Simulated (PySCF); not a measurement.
boron oxyfluoride (BFO), singlet, at a GFN2-xTB geometry.

Input for PySCF:
```python
from pyscf import gto, scf, mp

mol = gto.Mole()
mol.atom = '''
    F    -0.000000   -0.000000   -1.189254
    B     0.000000    0.000000    0.092502
    O     0.000000    0.000000    1.280097
'''
mol.basis = 'pcseg-1'
mol.charge = 0
mol.spin = 0
mol.verbose = 4
mol.build()

mf = scf.RHF(mol)
mf.kernel()

pt = mp.MP2(mf, frozen=3)
pt.kernel()
print('E(MP2) = %.10f' % pt.e_tot)
mf.analyze()
```

Question: What is the computed number of basis functions (MP2/pcseg-1 (PySCF))?

Answer: 42

Question: Give the SCF-reference HOMO energy at the level MP2/pcseg-1.

Answer: -14.47 eV

Question: Predict the total energy from MP2/pcseg-1.

Answer: -5427.7206 eV

Question: Estimate the nuclear repulsion energy that MP2/pcseg-1 returns for this input.

Answer: 51.8314 Eh

Question: Give the SCF-reference dipole moment at the level MP2/pcseg-1.

Answer: 2.26 D

Question: Estimate the MP2 correlation energy that MP2/pcseg-1 returns for this input.

Answer: -0.4406 Eh
